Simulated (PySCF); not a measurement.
B3LYP has the VWN-RPA correlation part, as in Gaussian. 

Calculation: B3LYP-D3(BJ)/def2-TZVP run with PySCF 2.14.0.

```python
import json, numpy as np
from pyscf import gto, dft
from fastk import lowrank_exchange
atoms = """
C      0.951410    -0.613926    -0.224732
N      1.202272     0.642858    -0.221479
C     -0.229656     0.946820     0.089546
C     -0.519400    -0.583250     0.082347
H      1.667102    -1.412820    -0.408695
H     -0.351481     1.453258     1.047401
H     -0.713523     1.530013    -0.694399
H     -0.822695    -1.020747     1.034780
H     -1.184124    -0.944113    -0.704063
"""
def scf(charge, spin, dm0=None):
    mol = gto.M(atom=atoms, basis='def2-tzvp', ecp={}, charge=charge, spin=spin, verbose=4, max_memory=3780)
    mf = dft.KS(mol, xc='b3lyp').density_fit(auxbasis="def2-universal-jkfit")
    mf.disp = 'd3bj'
    mf.grids.level = 3
    mf.conv_tol = 1e-8
    mf.max_cycle = 60
    mf.kernel(dm0)
    if not mf.converged:
        mf = mf.newton().run(mf.mo_coeff, mf.mo_occ).undo_soscf()
    return mf
mf = scf(0, 0)
lowrank_exchange(mf)  # same exchange matrices as the stock routine, built faster for response steps
e, occ = np.ravel(mf.mo_energy), np.ravel(mf.mo_occ)
ev = 27.211386245988
occupied, empty = np.sort(e[occ > 0]) * ev, np.sort(e[occ == 0]) * ev
print("highest occupied levels (eV):", np.round(occupied[-6:], 3))
print("lowest empty levels (eV):", np.round(empty[:6], 3))
res = dict(converged=bool(mf.converged), energy=mf.e_tot, dispersion=float(mf.get_dispersion()) if mf.do_disp() else 0.0, nlc=bool(mf.do_nlc()), nao=mf.mol.nao, cycles=mf.cycles,
           occupied=occupied[-8:].tolist(), empty=empty[:8].tolist(), dipole=mf.dip_moment().tolist(), s2=float(mf.spin_square()[0]),
           mulliken=mf.mulliken_pop(verbose=3)[1].tolist(), meta_lowdin=mf.mulliken_meta(verbose=3)[1].tolist())
mf.grids = dft.gen_grid.Grids(mf.mol).set(level=1).build()  # coarser grid for the response steps
for singlet, n in ((True, 6), (False, 3)):
    td = mf.TDA(); td.singlet = singlet; td.nstates = n; td.conv_tol = 1e-4; td.kernel(); td.analyze(verbose=3)
    res["singlets" if singlet else "triplets"] = dict(e=(td.e * ev).tolist(), converged=np.ravel(td.converged).tolist(), f=td.oscillator_strength().tolist() if singlet else None)
dm = mf.make_rdm1()
res["vertical"] = []
for charge, spin in [(1, 1)]:
    ion = scf(charge, spin, np.array([dm / 2, dm / 2]) if dm.ndim == 2 else dm.sum(0))
    res["vertical"].append(dict(charge=charge, spin=spin, energy=ion.e_tot, converged=bool(ion.converged), s2=float(ion.spin_square()[0]), homo=float(np.ravel(ion.mo_energy)[np.ravel(ion.mo_occ) > 0].max() * ev)))
json.dump(res, open("result.json", "w"))
```

Output (fastk is a local helper that only speeds up exchange builds; the second block of atomic charges is the meta-Löwdin one):

```
nuclear repulsion = 114.56343352148
number of shells = 64
number of NR pGTOs = 224
number of NR cGTOs = 154
basis = def2-tzvp
ecp = {}

******** <class 'pyscf.df.df_jk.DFRKS'> ********
method = DFRKS
initial guess = minao
damping factor = 0
level_shift factor = 0
DIIS = <class 'pyscf.scf.diis.CDIIS'>
diis_start_cycle = 1
diis_space = 8
diis_damp = 0
SCF conv_tol = 1e-08
SCF conv_tol_grad = None
SCF max_cycles = 60
direct_scf = False
XC library pyscf.dft.libxc version 7.1.2
    S. Lehtola, C. Steigemann, M. J. T. Oliveira, and M. A. L. Marques,  SoftwareX 7, 1–5 (2018)
XC functionals = b3lyp
    P. J. Stephens, F. J. Devlin, C. F. Chabalowski, and M. J. Frisch,  J. Phys. Chem. 98, 11623 (1994)
radial grids:
    Treutler-Ahlrichs [JCP 102, 346 (1995); DOI:10.1063/1.469408] (M4) radial grids

becke partition: Becke, JCP 88, 2547 (1988); DOI:10.1063/1.454033
grids dens level: 3
symmetrized grids: False
small_rho_cutoff = 0
Initial guess from minao.
tot grids = 105296
******** <class 'pyscf.df.df.DF'> ********
auxbasis = def2-universal-jkfit
Calc dispersion correction with DFTD3.
Parameters: xc=b3lyp, version=d3bj, atm=False
init E= -172.519118692995
  HOMO = -0.308632216480634  LUMO = -0.0819786573271699  gap/eV = 6.16756
cycle= 1 E= -172.061107336247  delta_E= 0.458  |g|= 0.347  |ddm|=  2.2
  HOMO = -0.178822865803276  LUMO = 0.0300076449208978  gap/eV = 5.68257
cycle= 2 E= -172.012608111567  delta_E= 0.0485  |g|= 0.587  |ddm|= 0.841
  HOMO = -0.259793791947786  LUMO = -0.00935955350398388  gap/eV = 6.81466
cycle= 3 E= -172.090590058774  delta_E= -0.078  |g|= 0.107  |ddm|= 0.526
  HOMO = -0.265093239235618  LUMO = -0.0166596602822509  gap/eV = 6.76022
cycle= 4 E= -172.092741296544  delta_E= -0.00215  |g|= 0.0422  |ddm|= 0.0864
  HOMO = -0.265161847559646  LUMO = -0.0145561711060225  gap/eV = 6.81933
cycle= 5 E= -172.093144042271  delta_E= -0.000403  |g|= 0.00536  |ddm|= 0.0289
  HOMO = -0.264977217487974  LUMO = -0.014292214910661  gap/eV = 6.82149
cycle= 6 E= -172.093149902082  delta_E= -5.86e-06  |g|= 0.000978  |ddm|= 0.00462
  HOMO = -0.265059545310528  LUMO = -0.0144357644491393  gap/eV = 6.81982
cycle= 7 E= -172.093150077732  delta_E= -1.76e-07  |g|= 0.000473  |ddm|= 0.00102
  HOMO = -0.265024690804168  LUMO = -0.0143810275674738  gap/eV = 6.82036
cycle= 8 E= -172.0931501303  delta_E= -5.26e-08  |g|= 7.98e-05  |ddm|= 0.000332
  HOMO = -0.265027971503052  LUMO = -0.01438084165909  gap/eV = 6.82046
cycle= 9 E= -172.093150131479  delta_E= -1.18e-09  |g|= 3e-05  |ddm|= 5.19e-05
  HOMO = -0.265035085767479  LUMO = -0.014384079690771  gap/eV = 6.82056
Extra cycle  E= -172.093150131078  delta_E= 4.01e-10  |g|= 5.1e-05  |ddm|= 5.49e-05
converged SCF energy = -172.093150131078
highest occupied levels (eV): [-13.155 -11.547 -10.469  -9.234  -8.293  -7.212]
lowest empty levels (eV): [-0.391  1.127  1.824  2.053  2.093  2.512]
Calc dispersion correction with DFTD3.
Parameters: xc=b3lyp, version=d3bj, atm=False
Dipole moment(X, Y, Z, Debye): -1.88849, -1.42273,  0.32982
 ** Mulliken atomic charges  **
charge of    0C =     -0.02035
charge of    1N =     -0.21592
charge of    2C =     -0.06835
charge of    3C =     -0.22412
charge of    4H =      0.11455
charge of    5H =      0.09742
charge of    6H =      0.09742
charge of    7H =      0.10969
charge of    8H =      0.10967
 ** Mulliken atomic charges  **
charge of    0C =      0.03330
charge of    1N =     -0.27488
charge of    2C =     -0.09236
charge of    3C =     -0.24589
charge of    4H =      0.11351
charge of    5H =      0.11463
charge of    6H =      0.11463
charge of    7H =      0.11853
charge of    8H =      0.11853
tot grids = 33024

******** <class 'pyscf.tdscf.rks.TDA'> for <class 'pyscf.df.df_jk.DFRKS'> ********
nstates = 6 singlet
deg_eia_thresh = 1.000e-03
wfnsym = None
conv_tol = 0.0001
eigh lindep = 1e-12
eigh level_shift = 0
eigh max_cycle = 100

Excitation energies (eV)
[5.25526014 7.31453547 7.35785866 7.96775115 8.10404355 8.28281056]

** Singlet excitation energies and oscillator strengths **
Excited State   1:      5.25526 eV    235.92 nm  f=0.0014
Excited State   2:      7.31454 eV    169.50 nm  f=0.0008
Excited State   3:      7.35786 eV    168.51 nm  f=0.0252
Excited State   4:      7.96775 eV    155.61 nm  f=0.0134
Excited State   5:      8.10404 eV    152.99 nm  f=0.0052
Excited State   6:      8.28281 eV    149.69 nm  f=0.0031

******** <class 'pyscf.tdscf.rks.TDA'> for <class 'pyscf.df.df_jk.DFRKS'> ********
nstates = 3 triplet
deg_eia_thresh = 1.000e-03
wfnsym = None
conv_tol = 0.0001
eigh lindep = 1e-12
eigh level_shift = 0
eigh max_cycle = 100

Excitation energies (eV)
[4.360895   4.82866392 6.93784344]

** Triplet excitation energies and oscillator strengths **
Excited State   1:      4.36090 eV    284.31 nm  f=0.0000
Excited State   2:      4.82866 eV    256.77 nm  f=0.0000
Excited State   3:      6.93784 eV    178.71 nm  f=0.0000

nuclear repulsion = 114.56343352148
number of shells = 64
number of NR pGTOs = 224
number of NR cGTOs = 154
basis = def2-tzvp
ecp = {}

******** <class 'pyscf.df.df_jk.DFUKS'> ********
method = DFUKS
initial guess = minao
damping factor = 0
level_shift factor = 0
DIIS = <class 'pyscf.scf.diis.CDIIS'>
diis_start_cycle = 1
diis_space = 8
diis_damp = 0
SCF conv_tol = 1e-08
SCF conv_tol_grad = None
SCF max_cycles = 60
direct_scf = False
number electrons alpha = 15  beta = 14
XC library pyscf.dft.libxc version 7.1.2
    S. Lehtola, C. Steigemann, M. J. T. Oliveira, and M. A. L. Marques,  SoftwareX 7, 1–5 (2018)
XC functionals = b3lyp
    P. J. Stephens, F. J. Devlin, C. F. Chabalowski, and M. J. Frisch,  J. Phys. Chem. 98, 11623 (1994)
radial grids:
    Treutler-Ahlrichs [JCP 102, 346 (1995); DOI:10.1063/1.469408] (M4) radial grids

becke partition: Becke, JCP 88, 2547 (1988); DOI:10.1063/1.454033
grids dens level: 3
symmetrized grids: False
small_rho_cutoff = 0
tot grids = 105296
******** <class 'pyscf.df.df.DF'> ********
auxbasis = def2-universal-jkfit
Calc dispersion correction with DFTD3.
Parameters: xc=b3lyp, version=d3bj, atm=False
init E= -172.093150131078
  alpha nocc = 15  HOMO = -0.265022520424516  LUMO = -0.014379123031631
  beta  nocc = 14  HOMO = -0.304762750303183  LUMO = -0.265022520424523

WARN: HOMO -0.265022520424516 >= LUMO -0.265022520424523

cycle= 1 E= -171.654559207786  delta_E= 0.439  |g|= 0.368  |ddm|= 0.567
  alpha nocc = 15  HOMO = -0.646736462120336  LUMO = -0.37452107623151
  beta  nocc = 14  HOMO = -0.641584273092055  LUMO = -0.598331422151908
  HOMO = -0.641584273092  LUMO = -0.598331422152  gap/eV = 1.17697
cycle= 2 E= -171.478078066129  delta_E= 0.176  |g|= 0.762  |ddm|= 0.711
  alpha nocc = 15  HOMO = -0.606763113709981  LUMO = -0.314528855444074
  beta  nocc = 14  HOMO = -0.600599148631907  LUMO = -0.490971945592449
  HOMO = -0.600599148632  LUMO = -0.490971945592  gap/eV = 2.98311
cycle= 3 E= -171.723005519855  delta_E= -0.245  |g|= 0.143  |ddm|= 0.396
  alpha nocc = 15  HOMO = -0.587713417215336  LUMO = -0.284696044103807
  beta  nocc = 14  HOMO = -0.579565200775234  LUMO = -0.464823664101747
  HOMO = -0.579565200775  LUMO = -0.464823664102  gap/eV = 3.12228
cycle= 4 E= -171.732004076311  delta_E= -0.009  |g|= 0.0405  |ddm|= 0.098
  alpha nocc = 15  HOMO = -0.586348898556571  LUMO = -0.28426304883364
  beta  nocc = 14  HOMO = -0.578054299071208  LUMO = -0.45574362907718
  HOMO = -0.578054299071  LUMO = -0.455743629077  gap/eV = 3.32824
cycle= 5 E= -171.732903826587  delta_E= -0.0009  |g|= 0.00942  |ddm|= 0.0335
  alpha nocc = 15  HOMO = -0.58630857338032  LUMO = -0.283379095253554
  beta  nocc = 14  HOMO = -0.577557013226933  LUMO = -0.455074834242954
  HOMO = -0.577557013227  LUMO = -0.455074834243  gap/eV = 3.33291
cycle= 6 E= -171.73296742343  delta_E= -6.36e-05  |g|= 0.00553  |ddm|= 0.01
  alpha nocc = 15  HOMO = -0.586916283214037  LUMO = -0.284097098668997
  beta  nocc = 14  HOMO = -0.577892828840952  LUMO = -0.454826076730551
  HOMO = -0.577892828841  LUMO = -0.454826076731  gap/eV = 3.34882
cycle= 7 E= -171.732998028426  delta_E= -3.06e-05  |g|= 0.00221  |ddm|= 0.00645
  alpha nocc = 15  HOMO = -0.587213688992322  LUMO = -0.28409311494919
  beta  nocc = 14  HOMO = -0.577860887206144  LUMO = -0.454679707579057
  HOMO = -0.577860887206  LUMO = -0.454679707579  gap/eV = 3.35193
cycle= 8 E= -171.733009007772  delta_E= -1.1e-05  |g|= 0.000887  |ddm|= 0.00464
  alpha nocc = 15  HOMO = -0.58729433592718  LUMO = -0.284134065104002
  beta  nocc = 14  HOMO = -0.577745580912019  LUMO = -0.454592378141125
  HOMO = -0.577745580912  LUMO = -0.454592378141  gap/eV = 3.35117
cycle= 9 E= -171.733011939991  delta_E= -2.93e-06  |g|= 0.000563  |ddm|= 0.003
  alpha nocc = 15  HOMO = -0.587340506657194  LUMO = -0.284095403965896
  beta  nocc = 14  HOMO = -0.577725807700613  LUMO = -0.45455087437065
  HOMO = -0.577725807701  LUMO = -0.454550874371  gap/eV = 3.35176
cycle= 10 E= -171.733012303901  delta_E= -3.64e-07  |g|= 0.000272  |ddm|= 0.000778
  alpha nocc = 15  HOMO = -0.587365330932708  LUMO = -0.284124947462818
  beta  nocc = 14  HOMO = -0.577714305205227  LUMO = -0.454583282507993
  HOMO = -0.577714305205  LUMO = -0.454583282508  gap/eV = 3.35057
cycle= 11 E= -171.733012424921  delta_E= -1.21e-07  |g|= 6.79e-05  |ddm|= 0.000601
  alpha nocc = 15  HOMO = -0.58736392838185  LUMO = -0.284122158619457
  beta  nocc = 14  HOMO = -0.577706692664134  LUMO = -0.454574872018288
  HOMO = -0.577706692664  LUMO = -0.454574872018  gap/eV = 3.35059
cycle= 12 E= -171.733012433056  delta_E= -8.14e-09  |g|= 2.11e-05  |ddm|= 0.000151
  alpha nocc = 15  HOMO = -0.587367373753242  LUMO = -0.284128425506562
  beta  nocc = 14  HOMO = -0.577710296246307  LUMO = -0.454578320703302
  HOMO = -0.577710296246  LUMO = -0.454578320703  gap/eV = 3.35059
Extra cycle  E= -171.733012433859  delta_E= -8.03e-10  |g|= 1.48e-05  |ddm|= 4.41e-05
converged SCF energy = -171.733012433859  <S^2> = 0.75802002  2S+1 = 2.008004
```

Cost: very roughly 80 core-seconds.
